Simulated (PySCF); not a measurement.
# Electronic structure of Po⁺ (polonium, charge +1) at the TPSS level

Configuration: [Xe] 4f14 5d10 6s1 6p3 7s1, high-spin 6S determinant (an excited configuration). Computed with PySCF 2.14 in aug-cc-pwCVTZ-DK3 (11s10p8d5f1g, 125 functions), with scalar relativity by spin-free X2C-1e.

- Total energy: -22193.79 hartree
- One-electron energy: -30271.37 hartree
- Hartree (Coulomb) energy: 8489.37 hartree
- Exchange-correlation energy: -411.78 hartree
- ⟨S²⟩: 8.7524
- ⟨L²⟩: 0.000
- Sum of ⟨r⟩: 49.67 bohr
- Sum of ⟨r²⟩: 80.47 bohr²
- Langevin diamagnetic susceptibility: -63.7 ×10⁻⁶ cm³/mol
- Time after the integrals: about 18 core-seconds

```csv
shell,electrons,mean orbital energy (hartree),"rms radius, mean of both spins (bohr)"
1s α,1,-3413.62281,0.0175
1s β,1,-3413.61807,0.0175
2s α,1,-616.47792,0.0706
2s β,1,-616.47642,0.0706
2p α,3,-529.05875,0.0653
2p β,3,-529.05647,0.0653
3s α,1,-150.16018,0.180
3s β,1,-150.15807,0.180
3p α,3,-125.09005,0.183
3p β,3,-125.08775,0.183
3d α,5,-98.89453,0.168
3d β,5,-98.89241,0.168
4s α,1,-35.37451,0.393
4s β,1,-35.37138,0.393
4p α,3,-27.09719,0.420
4p β,3,-27.09379,0.420
4d α,5,-17.36237,0.445
4d β,5,-17.35798,0.445
4f α,7,-6.87268,0.469
4f β,7,-6.86712,0.469
5s α,1,-6.81752,0.859
5s β,1,-6.80703,0.859
5p α,3,-4.45349,0.975
5p β,3,-4.44221,0.975
5d α,5,-1.73648,1.25
5d β,5,-1.70557,1.25
6s α,1,-1.10967,2.10
6p α,3,-0.64347,2.62
7s α,1,-0.25485,5.07
```

Spin-orbit coupling, which splits the p, d and f shells strongly at this Z, is absent. Spin-orbit coupling is strong in this species (close to jj coupling), so the high-spin LS determinant is a model state, not a physical level. The outer electron is Rydberg-like, and this basis confines it to a smaller radius and binds it less than a complete one would.

Densities and radii are taken from the X2C orbitals without a picture-change correction, which distorts them close to the nucleus.
